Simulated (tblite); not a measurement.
A geometry optimisation, step by step.

C6H4O.
Atom-mapped SMILES: `[CH:1]#[C:2][C:3]#[C:4][C:5]([CH3:6])=[O:7]` (hydrogens: H8 on C1; H9, H10, H11 on C6)

Computed with GFN2-xTB (tblite), gas phase: L-BFGS steps from a force-field or distance-geometry start until the largest atomic force falls under 0.01 eV/Å. 14 of its 43 geometries are shown.

Step 0: E = -510.9062 eV, largest atomic force 5.137 eV/Å
```
atom  x, y, z in Å  |  force x, y, z in eV/Å
C1     -2.566   -2.967    0.031   -0.188  -0.194   0.028
C2     -1.820   -2.037   -0.084    3.211   3.762  -0.397
C3     -0.831   -0.861   -0.207   -3.331  -3.893   0.365
C4     -0.081    0.073   -0.324    0.147   0.014   0.401
C5      0.833    1.174   -0.431   -0.041   0.704  -2.224
C6      1.543    1.589    0.812    0.329   0.047   0.426
O7      0.990    1.724   -1.527   -0.122  -0.697   1.646
H8     -3.244   -3.778    0.127    0.298   0.354  -0.050
H9      2.157    0.756    1.192   -0.362   0.257  -0.036
H10     0.818    1.897    1.576    0.200  -0.229  -0.136
H11     2.205    2.432    0.595   -0.142  -0.127  -0.022
```

Step 3: E = -511.4140 eV, largest atomic force 1.111 eV/Å
```
atom  x, y, z in Å  |  force x, y, z in eV/Å
C1     -2.534   -2.925    0.026    0.521   0.681  -0.079
C2     -1.768   -1.980   -0.088   -0.179  -0.297   0.072
C3     -0.882   -0.916   -0.204   -0.684  -0.765   0.047
C4     -0.117    0.022   -0.303    0.739   0.828   0.047
C5      0.818    1.162   -0.450   -0.358  -0.261  -0.494
C6      1.545    1.588    0.814   -0.223  -0.180  -0.215
O7      0.992    1.722   -1.517   -0.291  -0.588   0.747
H8     -3.220   -3.750    0.123    0.658   0.789  -0.103
H9      2.146    0.762    1.192   -0.107  -0.027   0.050
H10     0.824    1.888    1.573    0.016  -0.114   0.012
H11     2.202    2.429    0.594   -0.091  -0.066  -0.085
```

Step 6: E = -511.4973 eV, largest atomic force 0.862 eV/Å
```
atom  x, y, z in Å  |  force x, y, z in eV/Å
C1     -2.516   -2.900    0.023    0.539   0.669  -0.076
C2     -1.752   -1.966   -0.087   -0.188  -0.244   0.042
C3     -0.889   -0.919   -0.206    0.285   0.355  -0.036
C4     -0.115    0.019   -0.291   -0.031  -0.078   0.101
C5      0.796    1.135   -0.448    0.121   0.167  -0.083
C6      1.532    1.576    0.803   -0.029  -0.061   0.097
O7      0.975    1.698   -1.505   -0.259  -0.320   0.053
H8     -3.179   -3.701    0.116   -0.108  -0.135   0.010
H9      2.136    0.760    1.195   -0.065  -0.091   0.018
H10     0.825    1.879    1.573   -0.068  -0.082   0.018
H11     2.192    2.421    0.587   -0.198  -0.180  -0.143
```

Step 10: E = -511.5281 eV, largest atomic force 0.169 eV/Å
```
atom  x, y, z in Å  |  force x, y, z in eV/Å
C1     -2.494   -2.871    0.020   -0.107  -0.130   0.015
C2     -1.732   -1.945   -0.087    0.049   0.072  -0.009
C3     -0.877   -0.901   -0.209   -0.011  -0.031   0.024
C4     -0.100    0.027   -0.269    0.087   0.070   0.097
C5      0.796    1.133   -0.442   -0.021   0.005  -0.085
C6      1.523    1.563    0.809   -0.005   0.004  -0.042
O7      0.943    1.665   -1.517    0.025   0.027   0.007
H8     -3.159   -3.678    0.113    0.024   0.026  -0.005
H9      2.124    0.744    1.199   -0.048  -0.042  -0.007
H10     0.813    1.863    1.577   -0.042  -0.052  -0.007
H11     2.168    2.401    0.565    0.049   0.051   0.012
```

Step 13: E = -511.5301 eV, largest atomic force 0.083 eV/Å
```
atom  x, y, z in Å  |  force x, y, z in eV/Å
C1     -2.495   -2.871    0.020    0.053   0.064  -0.007
C2     -1.731   -1.943   -0.087   -0.027  -0.036   0.023
C3     -0.874   -0.900   -0.206    0.029   0.026   0.020
C4     -0.095    0.029   -0.257   -0.024  -0.023  -0.017
C5      0.797    1.135   -0.447    0.016   0.003   0.044
C6      1.523    1.564    0.806    0.003   0.012  -0.017
O7      0.943    1.667   -1.522   -0.009  -0.009  -0.001
H8     -3.158   -3.677    0.112   -0.011  -0.012  -0.005
H9      2.118    0.739    1.198   -0.041   0.015  -0.040
H10     0.808    1.856    1.575    0.007  -0.026  -0.055
H11     2.171    2.404    0.566    0.004  -0.014   0.056
```

Step 16: E = -511.5309 eV, largest atomic force 0.041 eV/Å
```
atom  x, y, z in Å  |  force x, y, z in eV/Å
C1     -2.493   -2.869    0.020   -0.011  -0.015   0.005
C2     -1.730   -1.942   -0.084    0.017   0.011   0.020
C3     -0.871   -0.899   -0.202   -0.008  -0.010   0.018
C4     -0.093    0.030   -0.253    0.001   0.011  -0.035
C5      0.798    1.137   -0.447   -0.002   0.005  -0.024
C6      1.523    1.565    0.803    0.002  -0.007   0.021
O7      0.942    1.666   -1.523   -0.013  -0.008  -0.022
H8     -3.157   -3.676    0.111    0.011   0.016  -0.009
H9      2.110    0.736    1.193    0.025  -0.030  -0.009
H10     0.804    1.850    1.569   -0.034   0.021   0.008
H11     2.173    2.405    0.573    0.012   0.006   0.027
```

Step 19: E = -511.5316 eV, largest atomic force 0.038 eV/Å
```
atom  x, y, z in Å  |  force x, y, z in eV/Å
C1     -2.491   -2.867    0.020   -0.012  -0.017   0.008
C2     -1.728   -1.940   -0.078    0.021   0.017   0.012
C3     -0.869   -0.898   -0.196   -0.002  -0.001   0.008
C4     -0.092    0.031   -0.256    0.014   0.015  -0.002
C5      0.799    1.138   -0.450   -0.013  -0.003  -0.036
C6      1.523    1.565    0.803   -0.020  -0.021  -0.013
O7      0.939    1.665   -1.528    0.017   0.022  -0.005
H8     -3.156   -3.674    0.109   -0.002   0.000  -0.005
H9      2.107    0.730    1.187    0.005  -0.001   0.014
H10     0.797    1.848    1.564    0.002   0.001   0.015
H11     2.177    2.405    0.584   -0.009  -0.012   0.002
```

Step 23: E = -511.5320 eV, largest atomic force 0.033 eV/Å
```
atom  x, y, z in Å  |  force x, y, z in eV/Å
C1     -2.490   -2.867    0.022    0.019   0.021   0.004
C2     -1.725   -1.940   -0.071   -0.013  -0.018   0.011
C3     -0.867   -0.897   -0.190    0.008   0.006   0.003
C4     -0.091    0.033   -0.260   -0.017  -0.010  -0.027
C5      0.798    1.140   -0.456    0.014   0.008   0.026
C6      1.519    1.561    0.801    0.010   0.010   0.009
O7      0.942    1.669   -1.532    0.009   0.008   0.008
H8     -3.156   -3.673    0.106    0.003   0.003  -0.001
H9      2.105    0.728    1.186   -0.024  -0.003  -0.002
H10     0.795    1.846    1.563   -0.001  -0.023  -0.009
H11     2.176    2.402    0.590   -0.008  -0.003  -0.020
```

Step 26: E = -511.5323 eV, largest atomic force 0.037 eV/Å
```
atom  x, y, z in Å  |  force x, y, z in eV/Å
C1     -2.488   -2.865    0.025   -0.022  -0.028   0.008
C2     -1.721   -1.939   -0.062    0.019   0.029  -0.008
C3     -0.865   -0.895   -0.184   -0.005  -0.011   0.000
C4     -0.092    0.035   -0.268    0.010   0.018  -0.013
C5      0.799    1.142   -0.460   -0.011  -0.008  -0.012
C6      1.517    1.559    0.800    0.002  -0.002   0.008
O7      0.946    1.675   -1.534    0.008   0.002   0.020
H8     -3.155   -3.671    0.103    0.006   0.003   0.007
H9      2.099    0.724    1.185    0.006  -0.030   0.000
H10     0.791    1.839    1.561   -0.030   0.000   0.011
H11     2.174    2.398    0.593    0.016   0.026  -0.021
```

Step 29: E = -511.5325 eV, largest atomic force 0.012 eV/Å
```
atom  x, y, z in Å  |  force x, y, z in eV/Å
C1     -2.487   -2.864    0.028    0.003   0.003   0.003
C2     -1.720   -1.938   -0.059   -0.004   0.001  -0.010
C3     -0.863   -0.895   -0.181    0.002   0.000  -0.005
C4     -0.092    0.036   -0.273    0.000   0.001   0.003
C5      0.799    1.143   -0.461    0.001   0.001   0.001
C6      1.516    1.557    0.800   -0.004  -0.005   0.001
O7      0.949    1.679   -1.534    0.006   0.006   0.002
H8     -3.154   -3.670    0.103    0.003   0.000   0.011
H9      2.096    0.720    1.185    0.002  -0.001  -0.007
H10     0.788    1.836    1.561   -0.003   0.004  -0.005
H11     2.173    2.398    0.592   -0.005  -0.009   0.007
```

Step 32: E = -511.5326 eV, largest atomic force 0.018 eV/Å
```
atom  x, y, z in Å  |  force x, y, z in eV/Å
C1     -2.486   -2.864    0.029    0.012   0.013   0.001
C2     -1.720   -1.938   -0.060   -0.009  -0.013  -0.001
C3     -0.863   -0.895   -0.182    0.001   0.008  -0.011
C4     -0.092    0.037   -0.275   -0.009  -0.009  -0.008
C5      0.799    1.143   -0.462    0.008   0.006   0.008
C6      1.515    1.556    0.801    0.003   0.004   0.002
O7      0.951    1.681   -1.533   -0.003  -0.001  -0.008
H8     -3.153   -3.670    0.105    0.003   0.001   0.009
H9      2.096    0.718    1.183   -0.010   0.006   0.002
H10     0.786    1.836    1.560    0.008  -0.009  -0.004
H11     2.172    2.397    0.592   -0.003  -0.007   0.010
```

Step 36: E = -511.5328 eV, largest atomic force 0.044 eV/Å
```
atom  x, y, z in Å  |  force x, y, z in eV/Å
C1     -2.482   -2.861    0.035   -0.027  -0.034   0.003
C2     -1.718   -1.935   -0.061    0.029   0.030  -0.002
C3     -0.861   -0.892   -0.185   -0.018  -0.010  -0.015
C4     -0.093    0.040   -0.284    0.022   0.025  -0.004
C5      0.801    1.147   -0.465   -0.019  -0.010  -0.034
C6      1.511    1.552    0.801   -0.004  -0.004  -0.007
O7      0.957    1.688   -1.534   -0.003  -0.004   0.002
H8     -3.149   -3.668    0.115    0.000  -0.001   0.009
H9      2.089    0.711    1.180    0.006  -0.016   0.021
H10     0.779    1.829    1.557   -0.010  -0.003   0.026
H11     2.170    2.392    0.600    0.023   0.027   0.000
```

Step 39: E = -511.5333 eV, largest atomic force 0.037 eV/Å
```
atom  x, y, z in Å  |  force x, y, z in eV/Å
C1     -2.472   -2.855    0.054   -0.017  -0.021  -0.003
C2     -1.713   -1.927   -0.073    0.016   0.017   0.010
C3     -0.860   -0.883   -0.211   -0.019  -0.015  -0.013
C4     -0.095    0.051   -0.317    0.026   0.025   0.008
C5      0.805    1.156   -0.478   -0.015  -0.009  -0.025
C6      1.501    1.540    0.804   -0.006  -0.008  -0.006
O7      0.976    1.710   -1.538    0.003   0.001   0.013
H8     -3.133   -3.663    0.157    0.000   0.000   0.002
H9      2.068    0.690    1.179    0.014  -0.013   0.008
H10     0.761    1.807    1.556   -0.015   0.007   0.013
H11     2.167    2.379    0.627    0.013   0.016  -0.006
```

Step 42: E = -511.5334 eV, largest atomic force 0.010 eV/Å
```
atom  x, y, z in Å  |  force x, y, z in eV/Å
C1     -2.473   -2.856    0.052    0.002   0.003  -0.004
C2     -1.714   -1.928   -0.074   -0.002  -0.003   0.009
C3     -0.862   -0.884   -0.213    0.000   0.004  -0.006
C4     -0.094    0.050   -0.314   -0.002  -0.005   0.001
C5      0.804    1.155   -0.477    0.003   0.001   0.005
C6      1.502    1.540    0.804    0.001   0.001   0.001
O7      0.974    1.708   -1.537    0.000   0.002   0.001
H8     -3.134   -3.664    0.156    0.000   0.000   0.001
H9      2.071    0.692    1.181    0.000   0.002  -0.002
H10     0.763    1.809    1.558   -0.001  -0.001  -0.005
H11     2.168    2.381    0.624   -0.003  -0.004   0.001
```

Task: Summarise the path.

Result: The energy falls by 60.52 kJ/mol from step 0 to step 42; nine tenths of that is first reached at step 5. It falls at every step. The largest force goes from 5.137 to 0.010 eV/Å. Among the bonds C2–C3 changes most, from 1.541 to 1.355 Å; the atoms move by 0.099 Å rms after alignment.

Task: Follow the three bonds and two angles with the largest change from start to end.

Result: 
| step | E above end (kJ/mol) | largest force (eV/Å) | C2–C3 (Å) | C5=O7 (Å) | C5–C6 (Å) | C4–C5–C6 (°) | C4–C5–O7 (°) |
| --- | --- | --- | --- | --- | --- | --- | --- |
| 0 | 60.52 | 5.137 | 1.541 | 1.236 | 1.490 | 117.1 | 119.2 |
| 2 | 17.28 | 1.533 | 1.401 | 1.200 | 1.522 | 115.1 | 121.5 |
| 4 | 7.88 | 2.108 | 1.367 | 1.219 | 1.523 | 116.1 | 123.6 |
| 5 | 4.73 | 0.839 | 1.364 | 1.206 | 1.523 | 115.8 | 123.7 |
| 7 | 1.92 | 0.695 | 1.362 | 1.206 | 1.511 | 115.9 | 122.3 |
| 9 | 0.70 | 0.165 | 1.356 | 1.209 | 1.507 | 115.4 | 121.4 |
| 11 | 0.43 | 0.077 | 1.356 | 1.209 | 1.511 | 114.5 | 121.8 |
| 13 | 0.33 | 0.083 | 1.356 | 1.208 | 1.510 | 114.1 | 122.2 |
| 15 | 0.26 | 0.045 | 1.356 | 1.208 | 1.508 | 114.0 | 122.3 |
| 16 | 0.24 | 0.041 | 1.356 | 1.208 | 1.507 | 114.0 | 122.2 |
| 18 | 0.19 | 0.058 | 1.356 | 1.208 | 1.507 | 113.9 | 122.0 |
| 20 | 0.17 | 0.030 | 1.356 | 1.208 | 1.509 | 113.8 | 122.0 |
| 22 | 0.15 | 0.041 | 1.356 | 1.208 | 1.510 | 113.6 | 122.2 |
| 24 | 0.13 | 0.029 | 1.356 | 1.208 | 1.509 | 113.4 | 122.3 |
| 26 | 0.11 | 0.037 | 1.356 | 1.208 | 1.508 | 113.4 | 122.3 |
| 27 | 0.10 | 0.033 | 1.356 | 1.208 | 1.508 | 113.4 | 122.3 |
| 29 | 0.09 | 0.012 | 1.356 | 1.208 | 1.509 | 113.4 | 122.4 |
| 31 | 0.09 | 0.020 | 1.355 | 1.208 | 1.509 | 113.4 | 122.5 |
| 33 | 0.08 | 0.014 | 1.356 | 1.208 | 1.509 | 113.3 | 122.5 |
| 35 | 0.07 | 0.024 | 1.356 | 1.208 | 1.508 | 113.3 | 122.6 |
| 37 | 0.05 | 0.062 | 1.356 | 1.208 | 1.508 | 113.2 | 122.6 |
| 38 | 0.02 | 0.059 | 1.356 | 1.208 | 1.508 | 113.0 | 122.7 |
| 40 | 0.00 | 0.016 | 1.356 | 1.208 | 1.509 | 112.9 | 122.8 |
| 42 | 0.00 | 0.010 | 1.355 | 1.208 | 1.510 | 113.0 | 122.8 |

What follows is the cost of the whole relaxation. Time: 0.24 s. Hardware: Arm Neoverse N1, one thread, shared host.
